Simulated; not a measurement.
Reactions of C4H9B, SMILES `CC1CBC1`.

Gas-phase electronic energies from the program, PBE0-D4/def2-TZVP geometries. CBS: MP2 limit from def2 TZ/QZ plus the TZ coupled-cluster correction, frozen cores. This one scheme is used for every species, atoms too. For atomizations the MP2-based limit and the directly extrapolated one differ by several kJ/mol either way, and by 10 to 25 for some Ge, Se and Sn compounds, so smaller differences from it don't rank the levels. Double bonds are as drawn, so ΔE can hold a change between cis and trans. Functionals use def2-TZVPP. No spin–orbit coupling; open shells (•) take unrestricted orbitals. Spin–orbit coupling would lower the free atoms: a little for B, C. Each species was taken in one conformer, which may not be the lowest.

| reaction | CCSD(T)/CBS(def2) (kJ/mol) |
| --- | --- |
| `CC1CBC1` → `BC(=C)CC` | 2 |
| `CC1CBC1` → `B/C(C)=C/C` | -7 |
| `CC1CBC1` → `B/C=C/CC` | ? |
| `CC1CBC1` → B• + 4 C• + 9 H• | ? |
| `CC1CBC1` → `BC=C(C)C` | ? |
| `CC1CBC1` → `B1CCC1` + `[CH2]` (triplet) | 442 |
| `CC1CBC1` + `O=C(O)CCO` → `COC(=O)CCO` + `B1CCC1` | 38 |
| `CC1CBC1` + `OB(O)S` → `COB(O)S` + `B1CCC1` | 54 |
| `CC1CBC1` + H₂ → `B1CCC1` + CH₄ | -61 |
| `CC1CBC1` → `BC1(C)CC1` | 22 |

**Question.** Fill in the missing values. (Estimate.)

**Answer.** Computed: `CC1CBC1` → `B/C=C/CC`: -7.4 kJ/mol; `CC1CBC1` → B• + 4 C• + 9 H•: +5554.3 kJ/mol; `CC1CBC1` → `BC=C(C)C`: -18.8 kJ/mol.

Largest T1 diagnostic: 0.014, for B•.

Wall-clock times of runs on species here (2 to 15 atoms): PBE0-D4/def2-TZVPP single point (14 runs), 0.05 to 4.3 s each on 2 to 4 threads, plus one NVIDIA H100 GPU for one of the runs; PBE0-D4/def2-TZVP vibrational analysis (7 runs), 0.15 s to 3.2 min each on 2 to 4 threads. They ran on various AMD EPYC and Arm Neoverse processors (where recorded). Some hosts and some GPUs were shared with other jobs. The program was a development build.
